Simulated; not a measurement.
A set of 12 reactions (redistribution), with CCSD(T)/CBS values in kJ/mol:

```tsv
reaction	ΔE
`[SeH][SiH2][SeH]` + `NBOCF` → `NB[SeH]` + `FCO[SiH2][SeH]`	22.8
`C[O][InH][Br]` + `NB(O)F` → `[NH2][InH][Br]` + `COB(O)F`	-17.0
`C=[CH][AlH][F]` + `[NH2][GeH2][SiH2]Cl` → `C=[CH][AlH][SiH2]Cl` + `[NH2][GeH2][F]`	121.0
`O[SiH2]S[SiH3]` + `CB(Cl)[SiH2]O` → `O[SiH2]S[SiH2]Cl` + `CB[SiH2]O`	4.0
`C[BH][AlH][AlH2]` + `CC[SiH2]F` → `C[BH][AlH2]` + `CC[SiH](F)[AlH2]`	22.8
`[OH][Ti]([OH])([OH])[I]` + `[OH][Cd][F]` → `[OH][Ti]([OH])([F])[I]` + `[OH][Cd][OH]`	-10.8
`N=C1O[SiH]1N` + `O[Si@H]1S[C@H]1F` → `N=C1O[SiH]1O` + `N[Si@@H]1S[C@@H]1F`	5.2
`C[S][Cd][F]` + `[CH3][Ge]([F])([F])[Br]` → `[F][Cd][Br]` + `C[S][Ge]([CH3])([F])[F]`	-28.6
`C[O][InH][Br]` + `[OH][Hf]([Cl])([Cl])[Cl]` → `[OH][InH][Br]` + `C[O][Hf]([Cl])([Cl])[Cl]`	-12.7
`[NH2][Ta]([NH2])(=[O])[Cl]` + `C[SiH2][SiH](F)Cl` → `[NH2][Ta]([NH2])(=[O])[F]` + `C[SiH2][SiH](Cl)Cl`	34.5
`C=C[SiH2]O[SiH2]F` + `[SiH3][SiH3]` → `C=C[SiH3]` + `F[SiH2]O[SiH2][SiH3]`	16.5
`C=C[SiH2]O[SiH](F)F` + `O[SiH2]S[SiH](Cl)Cl` → `C=C[SiH2]S[SiH](Cl)Cl` + `O[SiH2]O[SiH](F)F`	-9.3
```

Calculated with an electronic-structure code (gas phase, PBE0-D4/def2-TZVP geometries, no zero-point term in ΔE). CBS: MP2 limit from def2 TZ/QZ plus the TZ coupled-cluster correction, frozen cores. This one scheme is used for every species. Functionals use def2-TZVPP. B3LYP here is the variant with VWN-RPA as its local correlation; programs differ in this. def2 core potentials past Kr. For Br, Cd, Ge, Hf, I, In, Se, Ta, Ti outer-core shells are correlated without core-valence functions, which leaves a few kJ/mol of doubt a bond. Scalar relativity is left out up to krypton. Each species was taken in one conformer, which may not be the lowest.

Task: Give the mean, mean absolute and largest difference (level minus CCSD(T)/CBS, kJ/mol) for: r2SCAN-D4, PBE0-D4, B3LYP-D4, ωB97X-V, B2PLYP, PBE, r2SCAN, PBE0, B3LYP, HF/def2-TZVPP, MP2/def2-TZVPP, HF/def2-QZVPP, HF/CBS(def2), CCSD/CBS(def2). (Estimate.)

Result: Computed: 
| level | mean | mean absolute | largest |
| --- | --- | --- | --- |
| r2SCAN-D4 | 0.1 | 2.9 | -6.7 |
| PBE0-D4 | -0.6 | 3.0 | -8.8 |
| B3LYP-D4 | -0.7 | 2.3 | -6.2 |
| ωB97X-V | -2.0 | 2.6 | -9.4 |
| B2PLYP | -0.1 | 1.8 | -5.8 |
| PBE | 0.3 | 5.9 | -11.9 |
| r2SCAN | 0.4 | 3.2 | -7.1 |
| PBE0 | 0.0 | 3.7 | -8.5 |
| B3LYP | 0.3 | 2.8 | 6.7 |
| HF/def2-TZVPP | -1.4 | 4.9 | -11.7 |
| MP2/def2-TZVPP | -0.5 | 3.5 | -8.3 |
| HF/def2-QZVPP | -1.2 | 5.0 | -11.6 |
| HF/CBS(def2) | -1.2 | 5.0 | -11.5 |
| CCSD/CBS(def2) | -0.1 | 0.9 | -2.1 |

The largest T1 diagnostic in the set is 0.022, for `[OH][Ti]([OH])([OH])[I]` (customary mark 0.02).

CCSD(T)/CBS is a level of theory with its own doubt, and the functionals carry their triple-zeta basis error, so these figures describe this set and don't rank the functionals.

Wall-clock times of runs on species here (3 to 13 atoms): PBE0-D4/def2-TZVPP single point (47 runs), 0.5 to 13 s each on 2 to 4 threads, plus one NVIDIA H100 GPU for 6 of the runs; wB97X-V/def2-TZVPP single point (47 runs), 1.2 to 27 s each on 2 to 4 threads, plus one NVIDIA H100 GPU for 6 of the runs; PBE0-D4/def2-TZVP relaxation (47 runs), 4.2 s to 2.4 min each on 2 to 4 threads, plus one NVIDIA H100 GPU for 9 of the runs; PBE0-D4/def2-TZVP vibrational analysis (31 runs), 11 s to 5.3 min each on 2 to 4 threads, plus one NVIDIA H100 GPU for 4 of the runs. They ran on various AMD EPYC, Arm Neoverse and Intel Xeon processors (where recorded). Some hosts and some GPUs were shared with other jobs. The program was a development build.
